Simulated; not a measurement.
Hf2C2. Charge 0, multiplicity 5. Geometry B3LYP-D4/def2-TZVP; atoms count from 1.

```xyz
4

Hf   -1.8406   -0.5618   -0.3423
Hf    1.8382    0.5719    0.3384
C    -0.1870    0.2084    0.6633
C     0.1894   -0.2185   -0.6593
```

In the def2 sets Hf takes a core potential; there is no spin–orbit coupling. At PBE0-D4/def2-TZVP a triplet of charge 0 lies 0.33 eV below the quintet, each at its own geometry. That triplet is doubtful there (⟨S²⟩ 2.37, where a pure state has 2.00). The structure comes from a short search, and lower isomers may exist.

(1) Estimate the Mulliken populations from the PBE0/def2-TZVP orbitals of the program.

(2) Where does the spin sit?

(3) And the Mayer bond orders between bonded heavy atoms (over 0.3)?

Answers

(1) 
```csv
atom,charge (e),spin (α − β),d electrons
Hf1,0.34,1.96,2.32
Hf2,0.34,1.96,2.32
C3,-0.34,0.04,–
C4,-0.34,0.04,–
```
Mulliken values and Mayer orders depend strongly on the basis.

(2) Summed by element: Hf 3.92, C 0.08, of 4 unpaired in all. Largest on single atoms: Hf1 1.96, Hf2 1.96, C3 0.04.

(3) Hf1–Hf2 0.31 (3.91 Å); Hf1–C3 1.18 (2.08 Å); Hf1–C4 1.18 (2.08 Å); Hf2–C3 1.18 (2.08 Å); Hf2–C4 1.18 (2.08 Å); C3–C4 0.94 (1.44 Å).
